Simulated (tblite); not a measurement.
C5H3BrO2.
SMILES with atom numbers: `[CH3:1][c:2]1[c:3]([Br:4])[c:5](=[O:6])[c:7]1=[O:8]` (hydrogens: H9, H10, H11 on C1)

Computed with GFN2-xTB (tblite), gas phase: L-BFGS steps from a force-field or distance-geometry start until the largest atomic force falls under 0.01 eV/Å.

Step 14: E = -663.1067 eV
```
atom  x, y, z in Å  |  force x, y, z in eV/Å
C1     -1.6636    0.1324   -0.1071   -0.022   0.020  -0.013
C2     -0.2070   -0.0098   -0.0100    0.038   0.003   0.021
C3      0.8584    0.8477    0.0389   -0.005  -0.007  -0.007
Br4     0.9808    2.6984    0.0024   -0.032   0.002   0.002
C5      1.8831   -0.2324    0.1202   -0.036   0.022  -0.016
O6      3.0698   -0.2860    0.1827    0.036  -0.016   0.012
C7      0.6807   -1.2042    0.0684    0.002   0.014  -0.001
O8      0.5206   -2.3873    0.0794   -0.001  -0.040   0.004
H9     -1.9640    1.1761   -0.1547    0.029   0.040   0.009
H10    -2.1370   -0.3446    0.7521    0.011  -0.014  -0.022
H11    -2.0163   -0.3877   -0.9983   -0.020  -0.025   0.011
```

Step 15: E = -663.1070 eV
```
atom  x, y, z in Å  |  force x, y, z in eV/Å
C1     -1.6626    0.1329   -0.1078   -0.017   0.020  -0.007
C2     -0.2061   -0.0099   -0.0101   -0.003  -0.007   0.009
C3      0.8587    0.8477    0.0390    0.001  -0.004  -0.010
Br4     0.9757    2.6982    0.0024   -0.023   0.011   0.003
C5      1.8827   -0.2329    0.1199    0.015   0.019  -0.006
O6      3.0696   -0.2877    0.1832    0.010  -0.011   0.008
C7      0.6804   -1.2043    0.0683    0.011  -0.018  -0.001
O8      0.5210   -2.3878    0.0799   -0.003  -0.012   0.003
H9     -1.9625    1.1765   -0.1544    0.026   0.050   0.005
H10    -2.1346   -0.3435    0.7520    0.000  -0.022  -0.013
H11    -2.0169   -0.3867   -0.9984   -0.016  -0.027   0.009
```

Step 16: E = -663.1072 eV
```
atom  x, y, z in Å  |  force x, y, z in eV/Å
C1     -1.6619    0.1338   -0.1085   -0.006   0.015   0.001
C2     -0.2054   -0.0101   -0.0100   -0.037  -0.016  -0.007
C3      0.8589    0.8476    0.0390    0.005  -0.002  -0.011
Br4     0.9706    2.6982    0.0024   -0.015   0.016   0.004
C5      1.8825   -0.2330    0.1195    0.053   0.005   0.003
O6      3.0696   -0.2894    0.1837   -0.015  -0.002   0.003
C7      0.6803   -1.2046    0.0682    0.016  -0.037  -0.001
O8      0.5214   -2.3885    0.0804   -0.002   0.017   0.003
H9     -1.9605    1.1779   -0.1539    0.023   0.046   0.002
H10    -2.1325   -0.3430    0.7516   -0.011  -0.021  -0.005
H11    -2.0178   -0.3863   -0.9983   -0.011  -0.020   0.008
```

**Question.** Estimate the geometry and energy of step 17. (The exact step hangs on the optimiser's Hessian estimate; all steps are aligned on step 16, rigid shifts and turns removed.)

**Answer.** E = -663.1074 eV, largest force 0.064 eV/Å
```
atom  x, y, z in Å  |  force x, y, z in eV/Å
C1     -1.6616    0.1350   -0.1092    0.006   0.007   0.008
C2     -0.2050   -0.0105   -0.0100   -0.047  -0.019  -0.020
C3      0.8591    0.8474    0.0386    0.004  -0.002  -0.011
Br4     0.9654    2.6986    0.0025   -0.008   0.013   0.004
C5      1.8828   -0.2330    0.1191    0.062  -0.011   0.010
O6      3.0698   -0.2911    0.1844   -0.025   0.009   0.000
C7      0.6806   -1.2053    0.0680    0.015  -0.036  -0.001
O8      0.5217   -2.3893    0.0809    0.000   0.032   0.002
H9     -1.9580    1.1801   -0.1535    0.019   0.027  -0.002
H10    -2.1307   -0.3428    0.7511   -0.021  -0.013   0.000
H11    -2.0188   -0.3863   -0.9980   -0.005  -0.005   0.009
```

The energy changes by -0.0002 eV. The first-order estimate −F·Δx gives -0.0003 eV and the mean of the old and new forces, exact on a quadratic surface, -0.0002 eV. The step makes an angle of 68° with the force vector and moves no atom by more than 0.005 Å.

What follows is the cost of the whole relaxation. On an Arm Neoverse N1 with one thread, on a shared host, this took 0.29 s.
